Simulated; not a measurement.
Results of a calculation; reference values are marked as such.
Species: Tm VI. Configuration: [Kr] 4d10 4f11 5s2 5p5 (the NIST ground configuration).

Code: a radial shooting solver on a logarithmic mesh with Libxc functionals. Model: Dirac Kohn-Sham, LDA (Slater exchange, VWN5 correlation), spin-unpolarised, spherical densities, point nucleus; open shells are shared between the two j in proportion to 2j + 1.

Energy parts (eV):
total: -369187.01
kinetic: 408814.78
electron-nucleus: -910817.67
Hartree: 140319.43
exchange-correlation: -7503.55

Orbitals (lengths in bohr, moments of r in powers of bohr; r(90%) holds 90 % of the orbital's charge):
orbital     occ.  eigenvalue (eV)      <r>  r(90%)  small-component weight
1s1/2          2        -59239.97  0.02002  0.0363                6.68e-02
2s1/2          2        -10051.57  0.08435   0.131                1.49e-02
2p1/2          2        -9586.826  0.07010   0.116                1.50e-02
2p3/2          4        -8607.758  0.07749   0.126                1.37e-02
3s1/2          2        -2316.730   0.2207   0.324                4.83e-03
3p1/2          2        -2111.905   0.2104   0.316                4.78e-03
3p3/2          4        -1905.268   0.2243   0.336                4.42e-03
3d3/2          4        -1554.751   0.1974   0.308                4.30e-03
3d5/2          6        -1509.564   0.2017   0.313                4.20e-03
4s1/2          2        -515.1027   0.4971   0.715                1.57e-03
4p1/2          2        -432.6968   0.5050   0.735                1.49e-03
4p3/2          4        -385.5552   0.5368   0.781                1.35e-03
4d3/2          4        -249.6228   0.5615   0.844                1.17e-03
4d5/2          6        -240.9871   0.5726   0.860                1.13e-03
4f5/2    4.71429         -75.1554   0.6974    1.17                7.50e-04
4f7/2    6.28571         -73.7864   0.7066    1.18                7.36e-04
5s1/2          2        -118.0612    1.168    1.67                3.57e-04
5p1/2    1.66667         -93.7238    1.275    1.84                2.99e-04
5p3/2    3.33333         -86.4317    1.356    1.95                2.68e-04
5d3/2          0         -52.8136    1.714    2.52                1.67e-04
5d5/2          0         -51.9336    1.742    2.56                1.62e-04
5f5/2          0         -25.0337    2.928    4.32                6.93e-05
5f7/2          0         -24.9498    2.941    4.34                6.95e-05
6s1/2          0         -44.4041    2.497    3.50                1.02e-04
6p1/2          0         -37.0489    2.774    3.91                8.67e-05
6p3/2          0         -35.2502    2.902    4.08                8.12e-05

The highest occupied level is 4f7/2 at -73.786 eV. Summed over all electrons, <r^2> = 27.01 bohr^2, which gives a Langevin (diamagnetic) susceptibility term of -21.4 x 10^-6 cm^3/mol.

Time and hardware: the run behind this took 0.14 s (wall time) on one thread (processor not recorded).
